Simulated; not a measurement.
A geometry relaxed with PBE0-D3(BJ)/def2-TZVP run with an electronic-structure code, charge 0, multiplicity 3:

```xyz
8

B      1.8650    -0.2441    -0.0449
C      0.3803    -0.0575    -0.0033
Si    -1.4207     0.1905     0.0414
H      2.3771    -1.1981     0.4735
H      2.5672     0.5589    -0.5959
H     -1.7650     1.6344    -0.0625
H     -2.0103    -0.5384    -1.1140
H     -1.9936    -0.3456     1.3056
```

Q: Write the SMILES and the bond lengths and angles.

A: `B[C][SiH3]`
Bonded distances (Å): B1–C2 1.497, B1–H4 1.200, B1–H5 1.201, C2–Si3 1.819, Si3–H6 1.488, Si3–H7 1.488, Si3–H8 1.488. Angles (°): C2–B1–H4 120.7, C2–B1–H5 120.6, H4–B1–H5 118.7, B1–C2–Si3 179.3, C2–Si3–H6 111.1, C2–Si3–H7 107.9, C2–Si3–H8 110.7, H6–Si3–H7 109.2, H6–Si3–H8 108.7, H7–Si3–H8 109.3.
